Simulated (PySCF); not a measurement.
The PySCF input:
```python
from pyscf import gto, scf, mcscf
import numpy

mol = gto.M(
    atom='''
Te    0.622655    0.186721    0.365313
O     0.087637    2.030316   -0.144400
H    -0.697136    2.298747    0.336448
N    -1.060628   -0.585386   -0.497960
C    -1.790687   -1.550195    0.290557
C    -0.920982   -1.017391   -1.869982
H    -2.799970   -1.643131   -0.118233
H    -1.331406   -2.546761    0.283552
H    -1.860309   -1.200185    1.318978
H    -0.420745   -1.989105   -1.966462
H    -1.916201   -1.102665   -2.313183
H    -0.358991   -0.265686   -2.419929
''',
    basis='sto-3g',
    charge=0,
    spin=0,
    verbose=4,
)

mf = scf.RHF(mol)
mf.kernel()
mc = mcscf.CASSCF(mf, 5, 4)
mc.fix_spin_(ss=0.0)
mc = mc.state_average_([0.5, 0.5])
mc.kernel()
```

Problem. What does this run give for the SCF-reference Mulliken (on the basis functions themselves) charges in atom order, SCF-reference HOMO-LUMO gap, total energy of the lowest state, SCF-reference HOMO energy, nuclear repulsion energy?

Solution. 
The SCF-reference Mulliken (on the basis functions themselves) charges in atom order comes out as Te1 0.43, O2 -0.39, H3 0.18, N4 -0.40, C5 -0.09, C6 -0.09, H7 0.06, H8 0.05, H9 0.07, H10 0.05, H11 0.06, H12 0.07 and the SCF-reference HOMO-LUMO gap is 13.09 eV. The total energy of the lowest state is -6753.5715 Eh and the SCF-reference HOMO energy is -6.21 eV. The nuclear repulsion energy is 490.3753 Eh.
